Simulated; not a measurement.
Species: InF (charge 0, singlet). SMILES: [F][In]
Geometry: optimised at B3LYP-D3(BJ)/def2-TZVP.

Property: vertical triplet-singlet gap (E(triplet) - E(singlet); each state is the SCF solution reached for its spin), in eV. Cores are frozen in MP2, double hybrids, RPA and coupled cluster. Open shells: UHF or UKS. Spin-orbit coupling is left out. The frozen core is the preceding noble-gas configuration, with the filled d and f shells of earlier blocks. Elements after Kr use the def2 effective core potentials (scalar-relativistic). Basis-set limits of correlation are two-point, X^-3; Hartree-Fock from the larger set.

| level | program | vertical triplet-singlet gap (eV) | minus last row |
|---|---|---|---|
| HF/def2-SVPD | unnamed code | 2.84 | -0.66 |
| SVWN5/def2-TZVPD | unnamed code | 4.11 | 0.61 |
| r2SCAN/def2-TZVPD | unnamed code | 3.68 | 0.18 |
| B3LYP/def2-TZVPD | unnamed code | 3.97 | 0.47 |
| wB97M-V/def2-TZVPD | unnamed code | 3.86 | 0.36 |
| B2PLYP/def2-TZVPD | unnamed code | 3.79 | 0.29 |
| MP2/CBS(def2-TZVPPD,def2-QZVPPD) | unnamed code | 3.38 | -0.12 |
| RI-MP2/def2-TZVPPD | unnamed code | 3.34 | -0.16 |
| CCSD/CBS(def2-TZVPPD,def2-QZVPPD) | unnamed code | 3.49 | -0.01 |
| CCSD(T)/CBS(def2-TZVPPD,def2-QZVPPD) | unnamed code | 3.50 | 0.00 |
